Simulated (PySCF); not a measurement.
**¹⁷O chemical shifts**

[PySCF: coordinates at the GFN2-xTB level; GIAO PBE0/pcSseg-1 shieldings; one conformer; equivalent nuclei averaged; gas phase; non-relativistic]

Shieldings were converted by a linear fit to measured shifts: ¹⁷O: δ = 266.70 − 0.911σ (rms 10.7 ppm, 155 shifts, 12.2 ppm with the 3 outliers that the fit left out vs liquid water, solution or neat liquid). Occasional misses reach two or three times the rms, and more in compound classes unlike the fitted ones.

(1) Give the ¹⁷O shifts of `CC[SiH2]C[SiH2]O`, `C=C[Si@H](Cl)[SiH2]O[SiH3]`.

(2) Order these by ¹⁷O shift, lowest first.
A. ClC[SiH]1OCCO1
B. CCC[SiH2][SiH2]O
C. O=CC#CC#C[SiH2]Cl

Results:

(1) 
| compound | environment | δ (ppm) |
| --- | --- | --- |
| CC[SiH2]C[SiH2]O | oxygen bonded to Si, H | -17.4 |
| C=C[Si@H](Cl)[SiH2]O[SiH3] | oxygen bonded to 2 Si | -49.4 |

(2) B (-35.5 ppm, oxygen bonded to Si, H), A (-1.9 ppm, oxygen bonded to C, Si, in a 5-membered ring), C (666.2 ppm, aldehyde oxygen).

Cost: 5 timed runs behind this (PBE0/pcSseg-1 NMR shielding; inputs of 11 to 18 atoms) needed 28 to 74 s of wall time each (median 58 s), on one thread of various Arm Neoverse and Intel Xeon processors. The hosts were shared with other jobs.
